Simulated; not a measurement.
`B[NH][AlH2]` + `CCNC` → `CC[N](C)[AlH2]` + `BN` at 500 K and 1 bar (ligand exchange at the Al–N bond).

Calculated with an electronic-structure code (gas phase, PBE0-D4/def2-TZVP geometries, no zero-point term in ΔE). CBS: MP2 limit from def2 TZ/QZ plus the TZ coupled-cluster correction, frozen cores. This one scheme is used for every species. Each species was taken in one conformer, which may not be the lowest.

| species | CCSD(T)/CBS energy (Eh) | H − E (kJ/mol) | S (J/(mol·K)) |
| --- | --- | --- | --- |
| `B[NH][AlH2]` | -324.56557 | 170.1 | 337.5 |
| `CCNC` | -174.26710 | 357.3 | 359.1 |
| `CC[N](C)[AlH2]` | -416.90182 | 379.3 | 423.3 |
| `BN` | -81.93499 | 148.8 | 257.4 |

H − E and S are ideal-gas, rigid-rotor, harmonic terms from PBE0-D4/def2-TZVP, for one conformer and one mirror image of each species. 1 Eh = 2625.50 kJ/mol, R = 8.31446 J/(mol·K).

Question: By hand: ΔE, ΔH, ΔS and ΔG.

Answer: ΔE = (-416.90182) + (-81.93499) − (-324.56557) − (-174.26710) = -0.00414 Eh = -10.9 kJ/mol. Δ(H − E) = 379.3 + 148.8 − 170.1 − 357.3 = 0.7, so ΔH = -10.2 kJ/mol. ΔS = 423.3 + 257.4 − 337.5 − 359.1 = -15.9 J/(mol·K). ΔG = -10.2 − 500 × (-15.9)/1000 = -2.2 kJ/mol.

Question: By hand: the equilibrium constant, and the temperature at which ΔG would vanish if ΔH and ΔS stayed fixed.

Answer: log₁₀ K = −ΔG/(RT ln 10) = 0.2. ΔG = 0 at ΔH/ΔS = 642 K, though so small a ΔS makes that figure unsure.

TΔS isn't small against ΔH here. The sign of ΔG lies within the doubt. A doubt of 5 kJ/mol in ΔE shifts log₁₀ K by 0.5 here. Other conformers and mirror images would add mixing entropy, several J/(mol·K) or more a flexible species. These are equilibria of isolated gas molecules and say nothing of rates. Largest T1 diagnostic: 0.012 (customary marks: 0.02 for closed shells, 0.045 for open ones).

Wall-clock times of runs on species here (6 to 15 atoms): PBE0-D4/def2-TZVP relaxation (4 runs), 3.3 to 28 s each; PBE0-D4/def2-TZVP vibrational analysis (4 runs), 9 s to 3 min each. They ran on 2 to 4 threads of Arm Neoverse V2 (where recorded). Some hosts were shared, so the times are rough. The program was a development build.
